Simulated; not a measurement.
Reactions of `C[O][In]([Cl])[Cl]`.

Computed with an electronic-structure code on PBE0-D4/def2-TZVP structures; ΔE is electronic, products minus reactants. CBS: MP2 limit from def2 TZ/QZ plus the TZ coupled-cluster correction, frozen cores. This one scheme is used for every species. DFT in def2-TZVPP. def2 core potentials past Kr. For Br, Ge, Hf, I, In, Sn outer-core shells are correlated without core-valence functions, which leaves a few kJ/mol of doubt a bond. Scalar relativity is left out up to krypton. One conformer a species, not always the lowest. Close contacts that the SMILES don't draw, and that count in the energies: O···B 1.68 Å in `BCO`.

| reaction | B2PLYP (eV) |
| --- | --- |
| `C[O][In]([Cl])[Cl]` + `[OH][GeH2][OH]` → `[OH][In]([Cl])[Cl]` + `C[O][GeH2][OH]` | -0.04 |
| `C[O][In]([Cl])[Cl]` + `C[CH2][GeH2][Cl]` → `C[CH2][In]([Cl])[Cl]` + `C[O][GeH2][Cl]` | -0.13 |
| `C[O][In]([Cl])[Cl]` + `[F][GeH]([Cl])[GeH3]` → `C[O][In]([F])[Cl]` + `[Cl][GeH]([Cl])[GeH3]` | 0.50 |
| `C[O][In]([Cl])[Cl]` + `c1cscn1` → `Cc1nccs1` + `[OH][In]([Cl])[Cl]` | -0.81 |
| `C[O][In]([Cl])[Cl]` + `[F][Hf]([F])([F])[Br]` → `C[O][In]([Cl])[Br]` + `[F][Hf]([F])([F])[Cl]` | -0.21 |
| `C[O][In]([Cl])[Cl]` + HI → `[Cl][In]([Cl])[I]` + CH₃OH | -1.25 |
| `C[O][In]([Cl])[Cl]` + `BCO` → `BCOC` + `[OH][In]([Cl])[Cl]` | -0.26 |
| `C[O][In]([Cl])[Cl]` + `[CH3][SnH2][N]=C=O` → `C[O][In]([CH3])[Cl]` + `O=C=[N][SnH2][Cl]` | 0.05 |
| `C[O][In]([Cl])[Cl]` + `[SiH3]N[SiH3]` → `[SiH3][N]([SiH3])[In]([Cl])[Cl]` + CH₃OH | 0.00 |

Question: Give the CCSD(T)/CBS values in the same order. (An estimate is asked.)

Answer: The calculation gave: -0.03, -0.07, 0.48, -0.84, -0.22, -1.28, -0.22, 0.06, -0.14 eV.

Largest T1 diagnostic: 0.016, for `C[O][In]([F])[Cl]`.

Wall times of runs on species here (2 to 12 atoms): PBE0-D4/def2-TZVPP single point (25 runs), 0.35 to 12 s each on 2 to 4 threads, plus one NVIDIA H100 GPU for one of the runs; PBE0-D4/def2-TZVP vibrational analysis (24 runs), 3.6 s to 2.8 min each on 2 to 4 threads, plus one NVIDIA H100 GPU for 4 of the runs. They ran on various AMD EPYC, Arm Neoverse and Intel Xeon processors (where recorded). Some hosts and some GPUs were shared, and the program was a development build.
